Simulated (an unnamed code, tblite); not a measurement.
Cost and result up the ladder for Mn(nacnacMe)2 (C₁₄H₂₆MnN₄) (45 atoms). Total charge 0; sextet. Geometry: PBE-D4/def2-SVP.

```xyz
45

Mn   -0.0044    0.0076   -0.0136
N    -0.0202   -1.6871   -1.1886
C    -1.2996   -2.3519   -1.3741
C     1.0766   -2.1879   -1.7705
C     0.9580   -3.4430   -2.6139
C     2.3735   -1.6195   -1.6593
C     2.8156   -0.4630   -0.9631
C     4.2947   -0.1403   -1.0580
N     2.0186    0.3362   -0.2433
C     2.5813    1.4959    0.4290
H    -1.6188   -2.3943   -2.4422
H    -2.0846   -1.7984   -0.8202
H    -1.3061   -3.4008   -0.9945
H     0.5602   -4.2914   -2.0174
H     0.2486   -3.2954   -3.4558
H     1.9342   -3.7446   -3.0343
H     3.1615   -2.1607   -2.2004
H     4.8334   -0.8788   -1.6787
H     4.7668   -0.1221   -0.0527
H     4.4587    0.8669   -1.4967
H     3.0481    2.2248   -0.2748
H     3.3615    1.2293    1.1804
H     1.7763    2.0329    0.9702
N    -0.6960   -0.1519    1.9232
C    -0.0633   -1.1486    2.7712
C    -1.6776    0.6120    2.4181
C    -2.1084    0.4196    3.8597
C    -2.3621    1.6145    1.6805
C    -2.2043    2.0357    0.3333
C    -3.1223    3.1468   -0.1399
N    -1.3142    1.5167   -0.5217
C    -1.2456    2.0231   -1.8828
H     0.4268   -0.7085    3.6715
H     0.7241   -1.6746    2.1945
H    -0.7754   -1.9243    3.1395
H    -2.4557   -0.6200    4.0397
H    -1.2610    0.5894    4.5576
H    -2.9261    1.1094    4.1357
H    -3.1405    2.1489    2.2420
H    -3.7966    3.4883    0.6660
H    -3.7469    2.8135   -0.9960
H    -2.5416    4.0220   -0.5010
H    -0.9810    3.1057   -1.9332
H    -2.2017    1.8991   -2.4437
H    -0.4645    1.4691   -2.4416
```

The unnamed code on 2 threads of AMD EPYC 7R13 on a shared host and a share (18 GiB) of an NVIDIA H100 80GB HBM3; xTB runs through tblite. Times are rough, summed over both states, and most runs start from the orbitals of an earlier one. ωB97M-V/def2-TZVP serves as the yardstick here, not as an exact answer. Differences are given only for rows in sets of like size (and for xTB, whose basis is part of the method), since another set adds its own error. The other state is a quartet at its own geometry.

The xTB rows come from tblite. Correlated methods freeze 23 core orbitals; core or outer-core shells of Mn are correlated, in sets that lack core-valence functions. The rows differ in basis, and correlated rows in double-zeta sets carry the largest basis error. Single mean-field runs in def2-TZVP are fitted with def2-universal-jkfit.

Run but left out: HF/STO-3G (sextet: ⟨S²⟩ 9.07, where a pure state has 8.75).

Second-order perturbation terms are unreliable where d shells bring near-degenerate states, and here MP2/def2-SVP lies more than 0.4 eV from the median of the functionals without such a term.

Correlated methods converge slowly with the basis, most of all in double-zeta sets.

xTB has no spin-polarisation term.

```csv
level,functions,wall time,quartet − sextet (eV),difference from ωB97M-V/def2-TZVP (eV),remarks
GFN2-xTB,107,–,-1.33,-2.36,–
GFN1-xTB,133,–,-1.75,-2.77,–
MP2/def2-SVP,413,16 s,2.18,–,–
PBE-D4/def2-TZVP (with forces),759,16 s,-0.02,-1.05,spin-contaminated (⟨S²⟩ 3.88) (quartet)
BLYP-D4/def2-TZVP,759,18 s,-0.07,-1.10,–
PBE0-D4/def2-TZVP (with forces),759,19 s,0.95,-0.08,spin-contaminated (⟨S²⟩ 3.90) (quartet)
r2SCAN-D4/def2-TZVP,759,19 s,0.46,-0.56,spin-contaminated (⟨S²⟩ 3.96) (quartet)
BHLYP-D4/def2-TZVP,759,21 s,1.64,0.61,–
RPA@PBE/def2-SVP,413,21 s,0.98,–,spin-contaminated (⟨S²⟩ 3.89) (quartet)
ωB97M-V/def2-TZVP,759,38 s,1.03,0.00,–
```
